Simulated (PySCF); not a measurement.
How exact exchange moves a shielding

Molecule: SMILES BC#[C][GaH2-][NH3+], C2H7BGaN.

Atoms are numbered as in `[BH2:1][C:2]#[C:3][GaH2-:4][NH3+:5]`. Hydrogens are named by the atom that carries them.

GIAO shieldings (ppm, equivalent atoms averaged) in PySCF 2.14.0 with density-fitted response routines on the PBE0-D3(BJ)/def2-SVP geometry, basis pcSseg-1, gas phase, non-relativistic:

```tsv
functional	exact exchange (%)	σ(B1)	σ(C2)	σ(Ga4)
BLYP	0	32.5	36.6	1479.9
BP86	0	34.8	40.7	1480.6
PBE	0	33.2	40.1	1485.5
PBE0	25	37.9	50.8	1545.7
mPW1PW91	25	38.7	50.6	1541.8
BHandHLYP	50	41.9	56.1	1598.5
HF	100	55.7	73.9	1711.0
```

Question: Fit each shielding as a line in the percentage of exact exchange.

Answer: σ(B1) = 33.1 + 0.22 x (rms 1.1 ppm); σ(C2) = 40.0 + 0.34 x (rms 1.8 ppm); σ(Ga4) = 1483.5 + 2.29 x (rms 2.8 ppm). The functionals also differ in their semilocal parts, which the line can't hold; Hartree–Fock has no correlation at all.

Question: What does the line predict for B3LYP (20 %), and what does the run give?

Answer: σ(B1): 37.5 predicted, 35.8 computed; σ(C2): 46.8 predicted, 45.1 computed; σ(Ga4): 1529.3 predicted, 1527.7 computed ppm.

Time and hardware: 8 timed runs behind this (inputs of 12 atoms) needed 6.7 to 18 s of wall time each (median 14 s), on one thread of Arm Neoverse V1 or Intel Xeon Platinum 8488C. Of these: HF/pcSseg-1 NMR shielding, 6.7 s; BP86/pcSseg-1 NMR shielding, 18 s. This isn't a like-for-like benchmark. The hosts were shared, so the times are rough.
